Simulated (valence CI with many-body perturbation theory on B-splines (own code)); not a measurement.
# Fr XVI: input, log and results

Calculated by valence CI with perturbative core correlation (CI+MBPT): four valence electrons over a frozen Dirac-Fock core [Xe] 4f14, radial functions for each j: 6 s, 6 p, 5 d, 5 f, 1 g, with the one-electron correlation potential Σ1 (screened to all orders), the two-electron term Σ2, the three-electron term Σ3, Breit, model QED; selected single and double excitations, second order for the rest, scaled by the run's own slope (own B-spline code, finite nucleus).

Command, and the settings that its task file holds:

```sh
python run_cv.py task.json out
```

```
atom Fr  Z=87  mass_number=223  rms_radius_fm=5.6951
core [Xe] 4f14
valence 5d4
avg = 1
basis = S
breit = 1
cap = 10000
capref = 1200
cscale = 1.1
de = 0.0
dress = 0
eps = 2e-08
extrap = 1
h = 0.27
hh = 1
l2 = 3
lcore = 6
maxit = 60
n2 = 5
natural = 1
nlev = 20
nno = [3, 3, 3, 3, 1]
nroot = 26
nsp = [3, 3, 2, 2, 0]
pt2 = 1
qed = 1
rpa = 1
s1 = 1
s2 = 1
s3 = 1
screen = 1
tol = 2e-05
whole = 1
```

It took 61 s on 1 thread of Arm Neoverse V1 (shared host).

Log. The first blocks belong to the next ion, which gives the ionisation energy. Fields: 2J, parity (1 odd), roots, reference size, generating configurations, candidates as configurations/state functions, variational space P, stored matrix elements, Davidson steps; e2 is the range of second-order energies in hartree. The first line gives the box (bohr), its intervals, the orbitals and the steps of their self-consistent field. Window is the range of levels sought, series limit the energy at which the first omitted orbital would enter, core excitation an estimate of the first excitation out of the core, left out the lowest levels not solved, and shifts from estimates the range by which levels moved from their first estimate, all in cm⁻¹.

```
rmax 11.8 intervals 62 orbitals 40 references ['5d4', '5d3 6s', '5d3 5f', '5d3 6p'] scf 5 t 2.0
2J=3 par=0 roots 2 ref 28 generators 5 cand 1176/2782 P 420/999 nnz 0 it 0
2J=3 par=0 roots 2 ref 28 generators 11 cand 2008/4749 P 741/1810 nnz 0 it 5
   second order: generators 22 cand 3016/6894 e2 -0.00001 -0.00000
reference levels 556, estimated 32, window 131628 1/cm; series limit 1436042, core excitation 632994
2J=0 par=0 roots 3 ref 17 generators 7 cand 2692/6245 P 1097/2060 nnz 0 it 4
2J=0 par=0 roots 3 ref 17 generators 13 cand 4143/9642 P 1439/2986 nnz 1.1e+06 it 4
   second order: generators 30 cand 8344/19324 e2 -0.00003 -0.00001
2J=2 par=0 roots 4 ref 36 generators 8 cand 3161/18966 P 725/3542 nnz 2.9e+06 it 4
2J=2 par=0 roots 4 ref 36 generators 13 cand 5142/32475 P 1256/6612 nnz 7.1e+06 it 5
   second order: generators 34 cand 9281/59704 e2 -0.00004 -0.00002
2J=4 par=0 roots 6 ref 51 generators 7 cand 2970/27058 P 548/3565 nnz 3e+06 it 5
2J=4 par=0 roots 6 ref 51 generators 14 cand 4525/40430 P 1368/9623 nnz 1.5e+07 it 9
   second order: generators 36 cand 8577/80807 e2 -0.00005 -0.00002
2J=8 par=0 roots 6 ref 42 generators 7 cand 3314/32425 P 499/3526 nnz 3.1e+06 it 4
2J=8 par=0 roots 6 ref 42 generators 14 cand 3875/39968 P 1280/9528 nnz 1.5e+07 it 9
   second order: generators 32 cand 8892/102506 e2 -0.00006 -0.00002
2J=6 par=0 roots 5 ref 49 generators 7 cand 3340/33153 P 464/3560 nnz 3.2e+06 it 4
2J=6 par=0 roots 5 ref 49 generators 14 cand 4565/47482 P 1192/9539 nnz 1.6e+07 it 6
   second order: generators 31 cand 8668/95407 e2 -0.00005 -0.00003
2J=10 par=0 roots 2 ref 25 generators 5 cand 2820/25594 P 528/3524 nnz 3.2e+06 it 4
2J=10 par=0 roots 2 ref 25 generators 9 cand 3721/34720 P 914/6143 nnz 7.9e+06 it 5
   second order: generators 19 cand 6843/72097 e2 -0.00004 -0.00004
2J=12 par=0 roots 2 ref 14 generators 4 cand 2511/19074 P 753/3462 nnz 3e+06 it 4
2J=12 par=0 roots 2 ref 14 generators 10 cand 3936/32406 P 936/4701 nnz 4.4e+06 it 4
   second order: generators 18 cand 6577/58693 e2 -0.00003 -0.00003
left out: unestimated 201379, estimated 166368, shifts from estimates -46 to 1
operators 6.4
```

The Davidson iterations converged. The settings are bad on purpose, so the numbers may not be properties of the ion.

No measured spectrum was set against this ion. As an estimate, terms of the open shell hold to 2 to 4 % of their energy, and close levels can change places. Only levels of the ground parity were solved; by the run's estimate the other parity begins above the list, which can be wrong where configurations are misplaced.

```yaml
Valence_energy: -53.42778 hartree
Ionisation_energy: 325.32 eV
Reference_configurations_for_the_orbitals: 5d4, 5d3 6s, 5d3 5f, 5d3 6p
Radial_orbitals: 40
Box_radius: 11.78 bohr
Largest_variational_space: 9623
Lowest_levels: (5d3/2^4) J=0 0.0, (5d3/2^3 5d5/2) J=1 28446, (5d3/2^3 5d5/2) J=2 43749, (5d3/2^3 5d5/2) J=4 48171, (5d3/2^3 5d5/2) J=3 50596, (5d3/2^2 5d5/2^2) J=0 72855, (5d3/2^2 5d5/2^2) J=4 [a] 76301, (5d3/2^2 5d5/2^2) J=2 [a] 79234, (5d3/2^2 5d5/2^2) J=3 [a] 79790, (5d3/2^2 5d5/2^2) J=5 86733, (5d3/2^2 5d5/2^2) J=1 89890, (5d3/2^2 5d5/2^2) J=6 92043, (5d3/2^2 5d5/2^2) J=4 [b] 97936, (5d3/2^2 5d5/2^2) J=3 [b] 98796 cm⁻¹
```

Levels are named by their leading jj configuration (3d3/2^4 stands for four electrons in 3d with j = 3/2), which in mixed levels can hold well under half, so a name can repeat and another be missing. Letters in brackets count levels of one name in rising energy.
